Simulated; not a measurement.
Ionisation ladder of iridium, from Ir44+ to Ir65+. Each ion is in the ground configuration listed by NIST, and IE = E(next ion) - E(this ion). Calculated with a radial shooting solver on a logarithmic mesh with Libxc functionals: scalar-relativistic Kohn-Sham, PBE, spin-unpolarised, spherical densities, point nucleus.

species      configuration  E (hartree)  IE, Delta-SCF (eV)  -e(HOMO) (eV)  HOMO  <r> HOMO (bohr)  IE, NIST (eV)       kind  error (eV)
Ir44+    [Ar] 3d10 4s2 4p3  -16520.9538              2297.1         2268.8    4p            0.386           2258     theory       +39.1
Ir45+    [Ar] 3d10 4s2 4p2  -16436.5351              2356.5         2328.1    4p            0.384           2435     theory       -78.5
Ir46+    [Ar] 3d10 4s2 4p1  -16349.9348              2416.0         2387.5    4p            0.382           2500     theory       -84.0
Ir47+        [Ar] 3d10 4s2  -16261.1484              2671.9         2642.4    4s            0.370           2656     theory       +15.9
Ir48+        [Ar] 3d10 4s1  -16162.9565              2733.8         2703.8    4s            0.369           2720  semi-emp.       +13.4
Ir49+            [Ar] 3d10  -16062.4899              4575.2         4509.7    3d            0.168           4540     theory       +35.2
Ir50+             [Ar] 3d9  -15894.3545              4712.0         4645.8    3d            0.166           4668     theory       +44.0
Ir51+             [Ar] 3d8  -15721.1917              4850.3         4783.4    3d            0.165           4806     theory       +44.3
Ir52+             [Ar] 3d7  -15542.9472              4990.0         4922.4    3d            0.164           4952     theory       +38.0
Ir53+             [Ar] 3d6  -15359.5676              5131.2         5062.8    3d            0.163           5092     theory       +39.2
Ir54+             [Ar] 3d5  -15171.0000              5273.8         5204.7    3d            0.162           5229     theory       +44.8
Ir55+             [Ar] 3d4  -14977.1928              5417.7         5348.0    3d            0.160           5466     theory       -48.3
Ir56+             [Ar] 3d3  -14778.0951              5563.0         5492.7    3d            0.159           5609     theory       -46.0
Ir57+             [Ar] 3d2  -14573.6575              5709.6         5638.7    3d            0.158           5765     theory       -55.4
Ir58+             [Ar] 3d1  -14363.8322              5857.5         5785.9    3d            0.157           5910     theory       -52.5
Ir59+                 [Ar]  -14148.5731              6445.8         6383.6    3p            0.176           6315     theory      +130.8
Ir60+         [Ne] 3s2 3p5  -13911.6948              6578.1         6515.5    3p            0.175           6441     theory      +137.1
Ir61+         [Ne] 3s2 3p4  -13669.9524              6710.9         6647.9    3p            0.175           6580     theory      +130.9
Ir62+         [Ne] 3s2 3p3  -13423.3298              6844.0         6780.7    3p            0.174           6708     theory      +136.0
Ir63+         [Ne] 3s2 3p2  -13171.8160              6977.2         6913.7    3p            0.173           7274     theory      -296.8
Ir64+         [Ne] 3s2 3p1  -12915.4079              7110.2         7046.7    3p            0.172           7421     theory      -310.8
Ir65+             [Ne] 3s2  -12654.1129              7742.8         7680.7    3s            0.174           7710     theory       +32.8

Reference values: NIST Atomic Spectra Database (exp. = measured, semi-emp. = semi-empirical, theory = theoretical value adopted there). Errors are taken from the NIST values before rounding. The ionisation energy per charge of the ion left behind rises most, in proportion, at Ir49+ ([Ar] 3d10), from 55.793 to 91.504 eV. Spin polarisation and multiplet splitting are left out, so open shells lie too high by an amount that depends on their filling. Spin-orbit splitting is averaged out at the scalar-relativistic level.

Beside tabulated values, note that spin-unpolarised runs miss the spin-polarisation part of the exchange energy of open shells.

Run times: 23 timed runs behind this took 0.07 to 0.14 s of wall time each (median 0.1 s), on one thread (processor not recorded).
